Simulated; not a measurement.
Born–Oppenheimer molecular dynamics of BrH₃SSi₂ (7 atoms, charge 0, multiplicity 1). It starts at the highest image of a converged band, a first-order saddle point between two minima.

The calculation used RKS B3LYP-D4/def2-SVP.

```yaml
ensemble: NVE (velocity Verlet)
time_step: 0.5 fs
steps_asked: 200
starting_velocities_drawn_for: 100 K
seed: 11869
```

Frames 0.5 fs apart, positions in Å.

Velocities at 65 fs (Å/ps):

```
Br 0.09 -0.65 -0.82
Si 1.15 -2.70 2.50
Si 2.50 2.38 -0.09
S -1.93 3.06 -0.61
H 9.55 2.86 -0.13
H -7.06 -39.61 -4.16
H -49.64 -0.19 21.67
```

```xyz
7
Properties=species:S:1:pos:R:3 time_fs=65 energy_less_start_eV=-0.246 T=479
Br -2.596 0.586 -0.145
Si -0.381 0.511 -0.685
Si 1.223 0.551 1.061
S 0.233 -1.712 -0.539
H -0.099 0.921 -2.071
H 0.129 0.197 2.084
H 0.405 -1.817 -1.893
7
Properties=species:S:1:pos:R:3 time_fs=65.5 energy_less_start_eV=-0.247 T=481
Br -2.596 0.586 -0.145
Si -0.381 0.509 -0.684
Si 1.225 0.552 1.061
S 0.232 -1.710 -0.539
H -0.094 0.922 -2.071
H 0.126 0.177 2.081
H 0.381 -1.817 -1.882
7
Properties=species:S:1:pos:R:3 time_fs=66 energy_less_start_eV=-0.243 T=475
Br -2.596 0.585 -0.145
Si -0.380 0.508 -0.683
Si 1.226 0.553 1.061
S 0.231 -1.708 -0.539
H -0.090 0.924 -2.072
H 0.122 0.157 2.078
H 0.357 -1.817 -1.870
7
Properties=species:S:1:pos:R:3 time_fs=66.5 energy_less_start_eV=-0.234 T=461
Br -2.596 0.585 -0.146
Si -0.380 0.506 -0.681
Si 1.227 0.555 1.060
S 0.230 -1.707 -0.540
H -0.086 0.926 -2.074
H 0.119 0.136 2.074
H 0.335 -1.817 -1.859
7
Properties=species:S:1:pos:R:3 time_fs=67 energy_less_start_eV=-0.222 T=444
Br -2.596 0.585 -0.146
Si -0.379 0.505 -0.679
Si 1.228 0.556 1.060
S 0.229 -1.705 -0.540
H -0.083 0.927 -2.076
H 0.117 0.116 2.069
H 0.314 -1.817 -1.850
7
Properties=species:S:1:pos:R:3 time_fs=67.5 energy_less_start_eV=-0.211 T=426
Br -2.596 0.584 -0.147
Si -0.379 0.503 -0.678
Si 1.230 0.557 1.060
S 0.228 -1.703 -0.540
H -0.080 0.929 -2.078
H 0.115 0.095 2.063
H 0.293 -1.817 -1.844
7
Properties=species:S:1:pos:R:3 time_fs=68 energy_less_start_eV=-0.203 T=414
Br -2.596 0.584 -0.147
Si -0.378 0.501 -0.676
Si 1.231 0.558 1.060
S 0.227 -1.702 -0.540
H -0.078 0.930 -2.080
H 0.114 0.074 2.055
H 0.275 -1.817 -1.840
7
Properties=species:S:1:pos:R:3 time_fs=68.5 energy_less_start_eV=-0.200 T=410
Br -2.595 0.584 -0.148
Si -0.378 0.499 -0.674
Si 1.232 0.559 1.060
S 0.225 -1.700 -0.540
H -0.076 0.931 -2.081
H 0.114 0.054 2.046
H 0.257 -1.817 -1.839
7
Properties=species:S:1:pos:R:3 time_fs=69 energy_less_start_eV=-0.204 T=415
Br -2.595 0.583 -0.148
Si -0.377 0.498 -0.672
Si 1.233 0.561 1.060
S 0.224 -1.698 -0.540
H -0.075 0.932 -2.083
H 0.114 0.033 2.037
H 0.240 -1.818 -1.843
7
Properties=species:S:1:pos:R:3 time_fs=69.5 energy_less_start_eV=-0.212 T=428
Br -2.595 0.583 -0.149
Si -0.377 0.496 -0.670
Si 1.235 0.562 1.060
S 0.223 -1.696 -0.540
H -0.075 0.933 -2.083
H 0.116 0.013 2.026
H 0.225 -1.819 -1.849
7
Properties=species:S:1:pos:R:3 time_fs=70 energy_less_start_eV=-0.223 T=444
Br -2.595 0.583 -0.149
Si -0.377 0.494 -0.669
Si 1.236 0.563 1.060
S 0.221 -1.694 -0.539
H -0.075 0.933 -2.083
H 0.118 -0.007 2.013
H 0.210 -1.821 -1.858
7
Properties=species:S:1:pos:R:3 time_fs=70.5 energy_less_start_eV=-0.233 T=460
Br -2.595 0.583 -0.150
Si -0.376 0.492 -0.667
Si 1.237 0.564 1.060
S 0.220 -1.692 -0.539
H -0.076 0.934 -2.083
H 0.122 -0.026 2.000
H 0.197 -1.822 -1.869
```

Of the whole run (100 fs, mean temperature of the second half 470 K): The conserved energy stayed within 0.063 meV per atom of its start (net change 0.026 meV per atom), so the integration is sound. The kinetic energy rose, since the run started high on the potential surface and went downhill. A run of 0.1 ps of so small a system gives no equilibrium averages. The orbitals stay closed-shell, which can raise the energy where a bond breaks towards radicals; this wasn't checked here.

The run took 5.6 min on 2 threads of Intel(R) Xeon(R) 6975P-C (Granite Rapids), on a shared host, peak memory 0.25 GiB.
